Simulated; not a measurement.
The numbers below are computed, except where a source is named.
The krypton ion Kr2+, 34 electrons, occupied as [Ar] 3d10 4s2 4p4.

Level of theory: Dirac Kohn-Sham, PBE, spin-unpolarised, spherical densities, finite nucleus; open shells fill j = l - 1/2 first; Fermi nuclear charge, rms radius 4.1884 fm (a radial shooting solver on a logarithmic mesh with Libxc functionals).

Energy parts (eV):
total: -75893.226
kinetic: 77938.912
electron-nucleus: -182542.072
Hartree: 31317.352
exchange-correlation: -2607.419

Orbitals (lengths in bohr, moments of r in powers of bohr; <r^-3> diverges for s and p1/2):
| orbital | occ. | eigenvalue (eV) | <r> | <r^-3> |
|---|---|---|---|---|
| 1s1/2 | 2 | -14178.99 | 0.04149 | - |
| 2s1/2 | 2 | -1889.058 | 0.1832 | - |
| 2p1/2 | 2 | -1709.610 | 0.1573 | - |
| 2p3/2 | 4 | -1655.775 | 0.1613 | 1428 |
| 3s1/2 | 2 | -289.1904 | 0.5300 | - |
| 3p1/2 | 2 | -225.8114 | 0.5332 | - |
| 3p3/2 | 4 | -217.8887 | 0.5436 | 212.2 |
| 3d3/2 | 4 | -107.4444 | 0.5524 | 27.65 |
| 3d5/2 | 6 | -106.1387 | 0.5563 | 26.69 |
| 4s1/2 | 2 | -45.9963 | 1.502 | - |
| 4p1/2 | 2 | -31.4572 | 1.718 | - |
| 4p3/2 | 2 | -30.6558 | 1.749 | 21.57 |

The highest occupied level is 4p3/2 at -30.656 eV. The electron density at the nucleus is 4.942e+04 e/bohr^3. Summed over all electrons, <r^2> = 25.67 bohr^2, which gives a Langevin (diamagnetic) susceptibility term of -20.3 x 10^-6 cm^3/mol. For comparison, the ionisation energy in NIST's Atomic Spectra Database is 35.84 eV (measured). In exact Kohn-Sham theory the highest level is minus the ionisation energy, but local and semilocal functionals leave it too shallow, through self-interaction and a potential that decays too fast; potentials with the right tail come closer. The density falls to 0.001 e/bohr^3 at r = 3.48 bohr.

Beside tabulated values, note that spin-unpolarised runs miss the spin-polarisation part of the exchange energy of open shells.

Run time: the run behind this needed 0.12 s of wall time on one thread (processor not recorded).
